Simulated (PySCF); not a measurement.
The numbers are results of PySCF with B3LYP-D3(BJ)/def2-TZVP // B3LYP-D3(BJ)/def2-SVP, not measurements. Gas-phase values, no solvent. One relaxed conformer stands for a flexible species; it need not be the lowest. B3LYP has the VWN-RPA correlation part, as in Gaussian. Excitations are Tamm–Dancoff values on a coarser integration grid. The basis has no diffuse functions, so Rydberg states are missing or too high.

Reference species (SMILES): `C[N](C)[Al]([N](C)C)[N](C)C` (neutral, multiplicity 1).

- brightest of the four lowest singlets (TDA): 5.53 eV
- S1 oscillator strength: 0.000

Changed species: `C[N](C)[Al]([I])[N](C)C` (C–N–Al–I torsion -20°, I–Al–N–C torsion -20°) (1 of 3 N(CH3)2 replaced by I; the reference has 0 of 3 N(CH3)2 replaced by I).

### Question
Give the shifts of the brightest of the four lowest singlets (TDA) and S1 oscillator strength.

### Answer
the brightest of the four lowest singlets (TDA) decreases by 0.34 eV, to 5.19 eV; the S1 oscillator strength stays essentially unchanged.
